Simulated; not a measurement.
The numbers below are computed, except where a source is named.
Exchange energies: the exact (Fock) value of the Kohn-Sham orbitals and density-functional approximations, as 100 (|E| - |E exact|)/|E exact|, negative where the magnitude is too small. Species: Zn2+ [Ar] 3d10; Ar [Ar]. Level of theory: non-relativistic Kohn-Sham, exchange-only LDA, spin-polarised, spherical densities, point nucleus (a radial shooting solver on a logarithmic mesh with Libxc functionals). Every spin shell is full or empty, so the densities are truly spherical. Functionals are evaluated on that one density, not self-consistently.

functional,Zn2+,Ar
exact (hartree),-69.0283,-30.0524
LDA,-5.74,-7.58
PBEsol,-2.44,-3.35
revPBE,+0.07,-0.15
PW91,+0.28,-0.09
AM05,-5.19,-6.69
SOGGA,-2.46,-3.38
EV93,+0.48,+0.98
TPSS,+0.25,+0.20
MS2,-0.14,+0.05

Cost: of two timed runs behind this, the shorter took 0.18 s of wall time and the longer 0.22 s, on one thread (processor not recorded).
